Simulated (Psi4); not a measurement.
Input for Psi4:
```
memory 2 GB

molecule mol {
1 2
  C    -1.082671   -0.021148   -0.031958
  Cl    0.640655    0.012514    0.018911
  H    -1.428599   -0.674423   -0.850335
  H    -1.486111   -0.405169    0.919851
  H    -1.480403    0.993740   -0.199249
}

set basis aug-cc-pvdz
set reference uks

energy('b3lyp')
print_variables()
```

Question: What does this run give for the nuclear repulsion energy, <S^2>, number of basis functions?

Answer: 
```yaml
nuclear_repulsion_energy: 52.3227 Eh
"<S^2>": 0.753
number_of_basis_functions: 77
```

The <S^2> belongs to the state on which the SCF converged, which isn't shown to be the lowest. The other two values follow from the geometry and the basis set alone.
